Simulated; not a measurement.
Gas-phase electronic energies from the program, PBE0-D4/def2-TZVP geometries. CCSD(T)/CBS adds triple-zeta CCSD(T) − MP2 to the extrapolated MP2 energy (def2 sets, frozen cores). DFT in def2-TZVPP. B3LYP here is the variant with VWN-RPA as its local correlation; programs differ in this. For Ga, Ge outer-core shells are correlated without core-valence functions, which leaves a few kJ/mol of doubt a bond. Scalar relativity is left out up to krypton. Each species was taken in one conformer, which may not be the lowest.

Consider the redistribution: `[CH3][Ga]([SH])[CH2]F` + `[OH][GeH]([F])[SH]` → `[CH3][Ga]([F])[SH]` + `[OH][GeH]([SH])[CH2]F`.

(1) Is it downhill or uphill in electronic energy at CCSD(T)/CBS, and by how much? (Best estimate.)

(2) What do these levels give: PBE-D4, ωB97M-V, r2SCAN, B3LYP, SCS-MP2/def2-TZVPP, HF/CBS(def2)? (Best estimate.)

Largest T1 diagnostic among the species: 0.013.

Answers

(1) The program gave: Downhill: ΔE = -5.6 kcal/mol.

(2) The calculation gave: PBE-D4 -5.7, ωB97M-V -5.5, r2SCAN -5.8, B3LYP -5.7, SCS-MP2/def2-TZVPP -6.2, HF/CBS(def2) -5.7 kcal/mol.

Wall-clock times of runs on species here (7 to 11 atoms): PBE-D4/def2-TZVPP single point (4 runs), 1.9 to 3.4 s each; CCSD(T)/def2-TZVPP single point (4 runs), 82 s to 4.8 min each. They ran on 2 to 4 threads of Arm Neoverse V1 or Arm Neoverse V2. The hosts were shared with other jobs. The program was a development build.
